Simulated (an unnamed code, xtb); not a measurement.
**Relative energy of two isomers of C6H6F2Si**

We compare I, `C#C[Si@]1(F)CC=C1CF`, a singlet, with II, `Fc1ccc([SiH3])cc1F`, a singlet. Both are isolated molecules in the gas phase, relaxed with B3LYP/def2-SVP; each stands in its lowest conformer found.

**Question.** Estimate which is lower in electronic energy at CCSD(T)/def2-SVP + ΔMP2/def2-TZVPP, and by roughly how much.

**Answer.** Not settled: CCSD(T)/def2-SVP + ΔMP2/def2-TZVPP gives E(II) − E(I) = +4.0 kcal/mol, but this leans on the basis-set step: CCSD(T) alone gives −7.1 kcal/mol.

How the difference moves with the method:

```csv
level,geometry,E(II) − E(I) (kcal/mol),departure from the last row (kcal/mol),"job, with rough time for the two"
GFN2-xTB,GFN2-xTB,−43.1,−47.0,optimisation
HF/STO-3G,GFN2-xTB,−47.7,−51.7,"single point, 0.62 s"
r2SCAN-D4/def2-SVP,GFN2-xTB,−19.5,−23.5,"single point, 6.9 s"
B3LYP/def2-SVP,B3LYP/def2-SVP,−14.7,−18.6,"optimisation, 97 s"
HF/def2-SVP,B3LYP/def2-SVP,−4.8,−8.7,part of the CCSD(T) run
MP2/def2-SVP,B3LYP/def2-SVP,−6.8,−10.7,part of the CCSD(T) run
CCSD(T)/def2-SVP,B3LYP/def2-SVP,−7.1,−11.1,single point
CCSD(T)/def2-SVP + ΔMP2/def2-TZVPP,B3LYP/def2-SVP,+4.0,,"single point, 3.4 min"
```

As drawn, II has 1 C–F, 6 C∷C, 3 Si–H in place of 1 C≡C, 2 C–Si, 1 F–Si, 2 C–C, 1 C=C, 3 C–H (∷ is an aromatic bond). Structure I has a 4-membered ring, II a 6-membered ring (with an aromatic ring).

GFN2-xTB, HF/STO-3G, r2SCAN-D4/def2-SVP, B3LYP/def2-SVP, HF/def2-SVP, MP2/def2-SVP, CCSD(T)/def2-SVP put the two in the other order. The largest departure from CCSD(T)/def2-SVP + ΔMP2/def2-TZVPP is that of HF/STO-3G, 51.7 kcal/mol. The last row adds to CCSD(T) the change of the MP2 difference between the two basis sets, here +11.1 kcal/mol, a large step that makes the value less sure.

With thermal terms from frequencies at re-optimised GFN2-xTB minima (ideal gas, soft modes damped towards free rotors, one conformer each, 298.15 K, 1 atm): the zero-point term adds −2.9 kcal/mol; ΔH is +0.3 and ΔG +2.2 kcal/mol.

The correlated steps freeze 13 core orbitals. Mirror images aren't counted in ΔG. Run with the unnamed code, xtb 6.7.1; the last row on 4 threads of Arm Neoverse V1 on a shared host.
